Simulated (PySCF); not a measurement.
H₆BN, charge +1, doublet, geometry from GFN2-xTB (a state made from the parent by changing its charge; the spin is typed, not shown lowest); MP2/STO-3G (PySCF).

Starting point, a job that works:

Input for PySCF:
```python
from pyscf import gto, scf, mp

mol = gto.Mole()
mol.atom = '''
    B    -0.85103693    0.06096459   -0.05926607
    N     0.70400636   -0.07680200    0.02198812
    H    -1.31066910   -0.65817881   -0.86241623
    H    -1.21010950    1.21525847   -0.09762284
    H    -1.37179730    0.05664760    1.03233308
    H     0.95897137   -1.04341522    0.24745522
    H     1.13876401    0.53781366    0.71440043
    H     1.12198069    0.12466532   -0.89173616
'''
mol.basis = 'sto-3g'
mol.charge = 1
mol.spin = 1
mol.verbose = 4
mol.build()

mf = scf.UHF(mol)
mf.kernel()

pt = mp.MP2(mf)
pt.kernel()
print('E(MP2) = %.10f' % pt.e_tot)
```

It converges to -81.40831 Eh.

Edit:
```diff
 mol.atom = '''
-    B    -0.85103693    0.06096459   -0.05926607
-    N     0.70400636   -0.07680200    0.02198812
-    H    -1.31066910   -0.65817881   -0.86241623
-    H    -1.21010950    1.21525847   -0.09762284
-    H    -1.37179730    0.05664760    1.03233308
-    H     0.95897137   -1.04341522    0.24745522
-    H     1.13876401    0.53781366    0.71440043
-    H     1.12198069    0.12466532   -0.89173616
+B    -1.60822672    0.11520638   -0.11199664
+N     1.33037921   -0.14513475    0.04155152
+H    -2.47680564   -1.24377769   -1.62973048
+H    -2.28677554    2.29650568   -0.18448043
+H    -2.59232120    0.10704845    1.95082679
+H     1.81219325   -1.97176900    0.46762259
+H     2.15195210    1.01632052    1.35002116
+H     2.12023622    0.23558331   -1.68513712
 '''
```

Q: What does the program do after this edit?

A: Coordinates in bohr were typed where the program reads ångström. The run doesn't converge: `SCF not converged.`.

Edit:
```diff
 mol.charge = 1
-mol.spin = 1
 mol.build()
```

Q: What does the program do after this edit?

A: spin was left out for an open shell. The program stops before any SCF cycle: `RuntimeError: Electron number 17 and spin 0 are not consistent`.

Edit:
```diff
 mol.charge = 1
-mol.spin = 1
+mol.spin = 3
 mol.build()
```

Q: What does the program do after this edit?

A: The spin was typed as 3, another state of the same parity. The run ends without an error, but with the wrong result: -80.82803 Eh against -81.40831 Eh for the correct input (364.1 kcal/mol). Signs: electrons (alpha, beta) 10, 7 in place of 9, 8; <S^2> 3.76 in place of 0.76; MP2 correlation energy -0.0818 Eh in place of -0.0957 Eh.

Edit:
```diff
 mol.basis = 'sto-3g'
-mol.charge = 1
 mol.spin = 1
```

Q: Predict the outcome of the edited job.

A: The charge was left out. The program stops before any SCF cycle: `RuntimeError: Electron number 18 and spin 1 are not consistent`.
